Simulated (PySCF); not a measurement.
Identify the unknown among the candidates.

All candidates are C7H8O2S.

| technique | computed result |
| --- | --- |
| 13C NMR | chemical shifts (computed TMS as zero) by class: 175.9 (1 C), 148.0 (1 C), 136.5 (1 C), 134.7 (1 C), 131.8 (1 C), 63.7 (1 C), 22.7 (1 C) ppm [GIAO PBE0/pcSseg-1] |
| Dipole | 2.21 D [PBE0/pcSseg-1] |
| NMR, other nuclei | isotropic shieldings of nuclei other than C and H, by class: -104 (1 O), 98 (1 O), 262 (1 S) ppm [GIAO PBE0/pcSseg-1] |
| Rotational structure | rotational constants A, B, C: 3.066, 0.539, 0.524 GHz [GFN2-xTB] |
| 1H NMR | chemical shifts (computed TMS as zero) by class: 7.32 (1 H), 7.29 (1 H), 7.23 (1 H), 5.10 (2 H), 2.08 (3 H) ppm [GIAO PBE0/pcSseg-1] |

The electronic properties come from PySCF, for the isolated species, density fitting. Levels stand in brackets. Geometry: GFN2-xTB, one conformer, isolated molecule. GFN2-xTB frequencies show an imaginary mode (31i cm⁻¹), so this geometry is no minimum at that level. NMR values are class means; diastereotopic atoms form classes of their own.

Question: Which candidate is it?
A. `O=C(O)CCc1cccs1`
B. `CS(=O)(=O)c1ccccc1`
C. `CC(=O)OCc1cccs1`

Answer: C. It is `CC(=O)OCc1cccs1`. Numbering: `[CH3:1][C:2](=[O:3])[O:4][CH2:5][c:6]1[cH:7][cH:8][cH:9][s:10]1`. Its formula, C7H8O2S, gives 4 degrees of unsaturation: 1 ring and 3 π bonds in the structure found (Kekulé form). 7 carbons fall into 7 classes; from least to most shielded: ester carbonyl carbon [C2] (175.9 ppm), substituted aromatic carbon [C6] (148.0 ppm), aromatic CH next to a ring sulfur [C9] (136.5 ppm), aromatic CH carbon [C7] (134.7 ppm), aromatic CH carbon [C8] (131.8 ppm), chain sp3 carbon bound to oxygen [C5] (63.7 ppm), methyl carbon next to a carbonyl [C1] (22.7 ppm). Hydrogen classes from least to most shielded: 1 H on an aromatic CH carbon, C7 (7.32 ppm), 1 H on an aromatic CH next to a ring sulfur, C9 (7.29 ppm), 1 H on an aromatic CH carbon, C8 (7.23 ppm), 2 H on an sp3 carbon bound to oxygen, C5 (5.10 ppm, a mean of values up to 0.5 ppm apart in this geometry), 3 H on a methyl carbon next to a carbonyl, C1 (2.08 ppm). The other shieldings belong to: -104 ppm, ester carbonyl oxygen [O3]; 98 ppm, ester single-bonded oxygen [O4]; 262 ppm, thiophene-type sulfur [S10]. The optimised geometry has point group C1 and is an asymmetric top.

The others, at the same levels:
- `O=C(O)CCc1cccs1` fails: its computed 13C shifts are 177.4 (1 C), 153.7 (1 C), 133.1 (1 C), 132.5 (1 C), 131.2 (1 C), 40.7 (1 C), 29.2 (1 C) ppm, 1H shifts are 7.12 (1 H), 7.06 (1 H), 6.98 (1 H), 6.00 (1 H), 3.24 (2 H), 2.62 (2 H) ppm and rotational constant A is 2.126 GHz (against 3.066 GHz).
- `CS(=O)(=O)c1ccccc1` fails: it has 5 carbon classes against 7; its computed 13C shifts are 149.8 (1 C), 138.9 (1 C), 134.5 (2 C), 133.0 (2 C), 52.0 (1 C) ppm, 1H shifts are 8.17 (2 H), 7.90 (1 H), 7.85 (2 H), 2.55 (3 H) ppm and rotational constant A is 2.544 GHz (against 3.066 GHz).

Each candidate is one conformer, not necessarily the lowest. Dipoles, sizes and rotational constants follow the conformer. The torsions of the flexible species, by atom-mapped SMILES:
- `[CH3:1][C:2](=[O:3])[O:4][CH2:5][c:6]1[cH:7][cH:8][cH:9][s:10]1`: C1–C2–O4–C5 179°, C2–O4–C5–C6 -173°, O4–C5–C6–C7 89°
- `[O:1]=[C:2]([OH:3])[CH2:4][CH2:5][c:6]1[cH:7][cH:8][cH:9][s:10]1`: O1–C2–C4–C5 32°, C2–C4–C5–C6 67°, C4–C5–C6–C7 -99°, H–O3–C2–O1 0°
- `[CH3:1][S:2](=[O:3])(=[O:4])[c:5]1[cH:6][cH:7][cH:8][cH:9][cH:10]1`: C1–S2–C5–C6 89°

Run times: 3 timed runs behind this (PBE0/pcSseg-1 NMR shielding; inputs of 18 atoms) needed 37 to 50 s of wall time each, on one thread of Arm Neoverse V1 (where recorded). Some hosts were shared with other jobs, which can slow a run.
